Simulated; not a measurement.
**Relative stability**

The two ends of one reaction step of CH₄BClO, singlet (PBE0-D4/def2-TZVP).

A:

B1  (-0.212, 0.119, 0.461)
O2  (-0.579, -0.955, 1.188)
C3  (0.438, -0.032, -0.944)
H4  (0.547, -1.077, -1.234)
Cl5  (-0.488, 1.743, 1.151)
H6  (-0.969, -0.728, 2.038)
H7  (1.423, 0.445, -0.962)
H8  (-0.161, 0.485, -1.699)
(Å)

B:

```xyz
8
angstrom
B 0.1724 0.4315 0.2578
O -0.2976 -0.9476 0.9019
C 0.4445 0.4061 -1.1229
H -0.6625 -1.4972 0.1942
Cl 0.1581 1.6129 1.5791
H -0.9663 -0.8037 1.5869
H 0.7755 1.2866 -1.6596
H 0.3760 -0.4886 -1.7376
```

Basis: def2-TZVPP; cores frozen in the correlated methods. B3LYP uses VWN-RPA correlation.

Which structure is lower at CCSD(T), and by how much? (An estimate is asked for; the value comes from the calculation.)

Computed: A, by 3.110 eV (electronic energy, against the other). By their contacts, A is CH₄BClO ([CH3][B]([OH])[Cl]) and B is CH₄BClO ([CH2][B]([OH2])[Cl]).

All methods give the same order:

```json
{"method": "SPW92", "E(B) − E(A) (eV)": "2.956"}
{"method": "PBE-D4", "E(B) − E(A) (eV)": "3.034"}
{"method": "BLYP-D4", "E(B) − E(A) (eV)": "3.056"}
{"method": "r2SCAN-D4", "E(B) − E(A) (eV)": "3.138"}
{"method": "B97M-V", "E(B) − E(A) (eV)": "3.164"}
{"method": "PBE0-D4", "E(B) − E(A) (eV)": "3.126"}
{"method": "B3LYP-D4", "E(B) − E(A) (eV)": "3.130"}
{"method": "r2SCAN0-D4", "E(B) − E(A) (eV)": "3.186"}
{"method": "BHLYP-D4", "E(B) − E(A) (eV)": "3.242"}
{"method": "CAM-B3LYP-D4", "E(B) − E(A) (eV)": "3.173"}
{"method": "wB97X-V", "E(B) − E(A) (eV)": "3.206"}
{"method": "wB97M-V", "E(B) − E(A) (eV)": "3.111"}
{"method": "B2PLYP", "E(B) − E(A) (eV)": "3.146"}
{"method": "PBE-QIDH", "E(B) − E(A) (eV)": "3.185"}
{"method": "RPA on PBE", "E(B) − E(A) (eV)": "3.092"}
{"method": "HF", "E(B) − E(A) (eV)": "3.413"}
{"method": "MP2", "E(B) − E(A) (eV)": "3.125"}
{"method": "CCSD", "E(B) − E(A) (eV)": "3.162"}
{"method": "CCSD(T)", "E(B) − E(A) (eV)": "3.110"}
```

T1 diagnostic: at most 0.012.

Labels in which every atom is bracketed show which atoms are joined, not bond orders.

For scale, one of the runs: CCSD(T)/def2-TZVPP, 191 basis functions, launched by `dft run in.yaml --threads 2 --pin off --events-out ev --progress --plain --max-ram 4352MiB`. Time: 66 s of wall clock on 2 CPU threads of an Arm Neoverse V2; the host was shared. Peak host memory: 2.1 GiB.
